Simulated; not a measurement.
`CC1=CC(C(F)(F)F)=[O+][Ti-]([CH3])([F])([Cl])[O]1` + `B[SiH2]F` → `CC1=CC(C(F)(F)F)=[O+][Ti-]([F])([F])([Cl])[O]1` + `B[SiH2]C`  (redistribution)

Program: an electronic-structure code. Geometries: PBE0-D4/def2-TZVP. ΔE: electronic, gas phase. CCSD(T)/CBS adds triple-zeta CCSD(T) − MP2 to the extrapolated MP2 energy (def2 sets, frozen cores). DFT in def2-TZVPP. HSE06 is defined as in plane-wave codes. For Ti outer-core shells are correlated without core-valence functions, which leaves a few kJ/mol of doubt a bond. Scalar relativity is left out up to krypton.

(1) Is it downhill or uphill in electronic energy at CCSD(T)/CBS, and by how much? (Estimate.)

(2) What do these levels give: PBE-D4, revPBE-D4, r2SCAN-D4, r2SCAN0-D4, r2SCAN0, HSE06, BHLYP, CCSD/def2-TZVPP, HF/def2-QZVPP, MP2/def2-QZVPP, SCS-MP2/def2-QZVPP, HF/CBS(def2)? (Estimate.)

Largest T1 diagnostic among the species: 0.021, so the coupled-cluster value is less sure than usual.

## Answers

(1) The calculation gave: Downhill: ΔE = -40.1 kJ/mol.

(2) The calculation gave: PBE-D4 -69.9, revPBE-D4 -71.1, r2SCAN-D4 -63.2, r2SCAN0-D4 -53.9, r2SCAN0 -54.8, HSE06 -60.6, BHLYP -43.4, CCSD/def2-TZVPP -41.9, HF/def2-QZVPP -39.7, MP2/def2-QZVPP -37.4, SCS-MP2/def2-QZVPP -32.8, HF/CBS(def2) -39.5 kJ/mol.

From BLYP to BHLYP (50 % exact exchange), in def2-TZVPP and without D4, ΔE moves by +18.3 kJ/mol. Leaving LDA and LC-ωPBE aside and taking each functional with its dispersion term where it has one, the values, not all of them listed here, spread over 29.1 kJ/mol, from revPBE-D4 to BHLYP-D4.

Wall times of runs on species here (7 to 21 atoms): revPBE-D4/def2-TZVPP single point (4 runs), 0.85 to 2.3 s each on 2 to 11 threads, plus one NVIDIA H100 GPU for 2 of the runs; CCSD(T)/def2-TZVPP single point (4 runs), 11 s to 1.9 min each on 2 to 11 threads, plus one NVIDIA H100 GPU for 2 of the runs. They ran on various AMD EPYC, Arm Neoverse and Intel Xeon processors. The hosts were shared, and the program was a development build.
